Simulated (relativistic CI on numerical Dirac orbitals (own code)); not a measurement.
**Cm45+: computed level list**

These numbers are calculated, not measured: Dirac-Coulomb-Breit CI, orbitals from a KLI potential per configuration, a model potential for QED, unscaled Slater integrals (own radial code, finite nucleus).

Configuration list (outside the closed core [Ar] 3d10): 4s2.4p6.4d10.4f5, 4s2.4p6.4d9.4f6, 4s2.4p6.4d10.4f4.5s, 4s2.4p5.4d10.4f6, 4s2.4p6.4d10.4f4.5p, 4s2.4p6.4d10.4f3.5s2, 4s.4p6.4d10.4f6, 4s2.4p6.4d10.4f3.5s.5p, 4s2.4p6.4d10.4f4.5d, 4s2.4p6.4d10.4f3.5p2, 4s2.4p6.4d10.4f3.5s.5d, 4p6.4d10.4f7, 4s2.4p6.4d10.4f4.6p. Levels of other configurations are missing.

The lowest level is 4s2.4p6.4d10.4f5 4G°_5/2, with 36 % of that term; Hund's rules for 4s2.4p6.4d10.4f5 give 6H° with J = 5/2, of which the calculation keeps J, while another term leads.

| No. | Configuration | Term | J | E (cm⁻¹) | % | Landé g |
| --- | --- | --- | --- | --- | --- | --- |
| 1 | 4s2.4p6.4d10.4f5 | 4G° | 5/2 | 0 | 36 | 0.715 |
| 2 | 4s2.4p6.4d10.4f5 | 6H° | 7/2 | 107453 | 46 | 0.955 |
| 3 | 4s2.4p6.4d10.4f5 | 6H° | 5/2 | 120108 | 32 | 0.912 |
| 4 | 4s2.4p6.4d10.4f5 | 4F° | 3/2 | 127211 | 36 | 0.845 |
| 5 | 4s2.4p6.4d10.4f5 | 6F° | 1/2 | 141035 | 44 | -0.147 |
| 6 | 4s2.4p6.4d10.4f5 | 2L° | 15/2 | 151177 | 27 | 0.993 |
| 7 | 4s2.4p6.4d10.4f5 | 6H° | 9/2 | 152289 | 33 | 1.010 |
| 8 | 4s2.4p6.4d10.4f5 | 4I° | 11/2 | 166370 | 22 | 1.011 |
| 9 | 4s2.4p6.4d10.4f5 | 4I° | 13/2 | 171904 | 21 | 1.003 |
| 10 | 4s2.4p6.4d10.4f5 | 6F° | 7/2 | 178551 | 25 | 1.114 |
| 11 | 4s2.4p6.4d10.4f5 | 4G° | 9/2 | 201309 | 17 | 1.120 |
| 12 | 4s2.4p6.4d10.4f5 | 4P° | 5/2 | 220908 | 21 | 1.311 |
| 13 | 4s2.4p6.4d10.4f5 | 4G° | 11/2 | 227770 | 28 | 1.154 |
| 14 | 4s2.4p6.4d10.4f5 | 4P° | 3/2 | 244850 | 28 | 1.580 |
| 15 | 4s2.4p6.4d10.4f5 | 6H° | 9/2 | 251892 | 25 | 1.004 |
| 16 | 4s2.4p6.4d10.4f5 | 6F° | 5/2 | 255970 | 29 | 0.903 |
| 17 | 4s2.4p6.4d10.4f5 | 4M° | 15/2 | 262681 | 34 | 1.066 |
| 18 | 4s2.4p6.4d10.4f5 | 4F° | 3/2 | 266131 | 50 | 0.738 |
| 19 | 4s2.4p6.4d10.4f5 | 6H° | 11/2 | 266220 | 39 | 1.030 |
| 20 | 4s2.4p6.4d10.4f5 | 6H° | 13/2 | 271572 | 35 | 1.048 |
| 21 | 4s2.4p6.4d10.4f5 | 2P° | 1/2 | 273781 | 55 | 0.245 |
| 22 | 4s2.4p6.4d10.4f5 | 2G° | 7/2 | 276443 | 26 | 0.999 |
| 23 | 4s2.4p6.4d10.4f5 | 4M° | 17/2 | 279667 | 54 | 1.015 |
| 24 | 4s2.4p6.4d10.4f5 | 4G° | 7/2 | 292337 | 39 | 1.001 |
| 25 | 4s2.4p6.4d10.4f5 | 2D° | 5/2 | 300701 | 22 | 1.102 |
| 26 | 4s2.4p6.4d10.4f5 | 6F° | 9/2 | 300916 | 30 | 1.060 |
| 27 | 4s2.4p6.4d10.4f5 | 4L° | 15/2 | 304269 | 50 | 1.000 |
| 28 | 4s2.4p6.4d10.4f5 | 2N° | 19/2 | 306470 | 34 | 1.031 |
| 29 | 4s2.4p6.4d10.4f5 | 4H° | 9/2 | 306812 | 31 | 1.037 |
| 30 | 4s2.4p6.4d10.4f5 | 2N° | 21/2 | 309320 | 46 | 1.036 |
| 31 | 4s2.4p6.4d10.4f5 | 4P° | 3/2 | 313378 | 36 | 1.487 |
| 32 | 4s2.4p6.4d10.4f5 | 4H° | 11/2 | 314035 | 24 | 1.048 |
| 33 | 4s2.4p6.4d10.4f5 | 2M° | 17/2 | 314135 | 49 | 1.000 |
| 34 | 4s2.4p6.4d10.4f5 | 4K° | 13/2 | 316567 | 47 | 0.988 |
| 35 | 4s2.4p6.4d10.4f5 | 4D° | 7/2 | 317081 | 29 | 1.345 |
| 36 | 4s2.4p6.4d10.4f5 | 2K° | 13/2 | 320385 | 31 | 1.034 |
| 37 | 4s2.4p6.4d10.4f5 | 4G° | 5/2 | 329281 | 38 | 0.846 |
| 38 | 4s2.4p6.4d10.4f5 | 4F° | 9/2 | 330783 | 25 | 1.068 |
| 39 | 4s2.4p6.4d10.4f5 | 6F° | 11/2 | 331895 | 26 | 1.079 |
| 40 | 4s2.4p6.4d10.4f5 | 2K° | 15/2 | 343550 | 39 | 1.076 |
| 41 | 4s2.4p6.4d10.4f5 | 4G° | 5/2 | 347987 | 37 | 1.132 |
| 42 | 4s2.4p6.4d10.4f5 | 4D° | 7/2 | 348974 | 24 | 1.121 |
| 43 | 4s2.4p6.4d10.4f5 | 2H° | 11/2 | 354326 | 42 | 1.011 |
| 44 | 4s2.4p6.4d10.4f5 | 2D° | 3/2 | 358644 | 26 | 1.283 |
| 45 | 4s2.4p6.4d10.4f5 | 4H° | 7/2 | 359188 | 25 | 0.968 |
| 46 | 4s2.4p6.4d10.4f5 | 4F° | 9/2 | 366361 | 25 | 1.039 |
| 47 | 4s2.4p6.4d10.4f5 | 2H° | 11/2 | 366830 | 27 | 1.058 |
| 48 | 4s2.4p6.4d10.4f5 | 2D° | 5/2 | 370764 | 34 | 1.199 |
| 49 | 4s2.4p6.4d10.4f5 | 4G° | 7/2 | 372470 | 31 | 1.114 |
| 50 | 4s2.4p6.4d10.4f5 | 2I° | 13/2 | 376016 | 32 | 1.049 |
| 51 | 4s2.4p6.4d10.4f5 | 6H° | 13/2 | 392949 | 36 | 1.090 |
| 52 | 4s2.4p6.4d10.4f5 | 4D° | 3/2 | 395913 | 38 | 1.151 |
| 53 | 4s2.4p6.4d10.4f5 | 6H° | 15/2 | 396428 | 36 | 1.090 |
| 54 | 4s2.4p6.4d10.4f5 | 4I° | 11/2 | 397505 | 29 | 1.060 |
| 55 | 4s2.4p6.4d10.4f5 | 4P° | 1/2 | 399712 | 55 | 1.541 |
| 56 | 4s2.4p6.4d10.4f5 | 4G° | 9/2 | 401452 | 25 | 1.035 |
| 57 | 4s2.4p6.4d10.4f5 | 6P° | 7/2 | 408570 | 28 | 1.186 |
| 58 | 4s2.4p6.4d10.4f5 | 4K° | 17/2 | 413043 | 54 | 1.087 |
| 59 | 4s2.4p6.4d10.4f5 | 4G° | 5/2 | 417170 | 39 | 0.868 |
| 60 | 4s2.4p6.4d10.4f5 | 4H° | 7/2 | 421861 | 33 | 1.031 |
| 61 | 4s2.4p6.4d10.4f5 | 2G° | 9/2 | 426583 | 32 | 1.083 |
| 62 | 4s2.4p6.4d10.4f5 | 4M° | 19/2 | 427524 | 58 | 1.040 |
| 63 | 4s2.4p6.4d10.4f5 | 4H° | 13/2 | 427539 | 23 | 1.055 |
| 64 | 4s2.4p6.4d10.4f5 | 4H° | 11/2 | 428652 | 17 | 1.092 |
| 65 | 4s2.4p6.4d10.4f5 | 4K° | 15/2 | 431220 | 50 | 1.058 |
| 66 | 4s2.4p6.4d10.4f5 | 2H° | 9/2 | 436864 | 21 | 1.065 |
| 67 | 4s2.4p6.4d10.4f5 | 4K° | 17/2 | 439070 | 31 | 1.057 |
| 68 | 4s2.4p6.4d10.4f5 | 4M° | 21/2 | 440303 | 51 | 1.046 |
| 69 | 4s2.4p6.4d10.4f5 | 4D° | 3/2 | 441433 | 32 | 1.091 |
| 70 | 4s2.4p6.4d10.4f5 | 4L° | 19/2 | 442499 | 52 | 1.064 |

Energies count from the lowest computed level; ° marks odd parity.

The mean weight of the leading LS term, summed over parents, in these 70 levels is 34 %, and that of the leading jj configuration (from the same eigenvectors) 82 %, so jj coupling describes them better and the LS labels are nominal.

At this charge energies of transitions that change n are usually good to better than 1 %, and those within a shell (Δn = 0) to a few per cent.

LS names give the leading component of a level, which can be under half, so a name can repeat, a term be missing and a line seem to break the LS rules.

Time and hardware: the calculation behind this took 15 s on one thread (processor not recorded).
